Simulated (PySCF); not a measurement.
Isomers of C4H10NO2Si (doublet state), one GFN2-xTB conformer each. Single-point energies are computed at B3LYP/pcH-1 (PySCF, gas phase, no added dispersion term), electronic only. GFN2-xTB treats the open shell by occupation alone, and not every SCF solution was tested for stability.

Question: Rank them by B3LYP/pcH-1 energy, lowest first (kJ/mol).
A. `[CH2:1][O:2][C@@H:3]([N:4]=[CH2:5])[O:6][SiH2:7][CH3:8]` (doublet state) with H–C1–O2–C3 -166° and -12°, C1–O2–C3–N4 63°, O2–C3–N4–C5 130°, O2–C3–O6–Si7 -27°, C3–O6–Si7–C8 -172°
B. `[CH3:1][N:2][CH:3]1[O:4][CH2:5][SiH2:6][CH2:7][O:8]1` (doublet state) with C1–N2–C3–O4 -50°, N2–C3–O4–C5 -61°, C3–O4–C5–Si6 -55°, O4–C5–Si6–C7 43°, C5–Si6–C7–O8 -46°
C. `[CH2:1]=[N:2][C@H:3]([O:4][CH3:5])[O:6][SiH:7][CH3:8]` (doublet state) with C1–N2–C3–O4 -4°, N2–C3–O4–C5 174°, N2–C3–O6–Si7 -55°, C3–O6–Si7–C8 164°

Answer: C (0.0), A (25.6), B (135.3).

As drawn, the lowest has an Si–O bond, which the highest lacks. GFN2-xTB itself gives, in the same order: 0.0, 23.7, 95.6. Both levels put the same isomer lowest; measured from each level's own lowest isomer, the values differ by up to 39.7 kJ/mol (C[N]C1OC[SiH2]CO1: 95.6 against 135.3).

Time and hardware: 3 timed runs behind this (inputs of 18 atoms) took 1.7 to 2.9 min of wall time each, on one thread of various Arm Neoverse and Intel Xeon processors. The hosts were shared, so the times are rough.
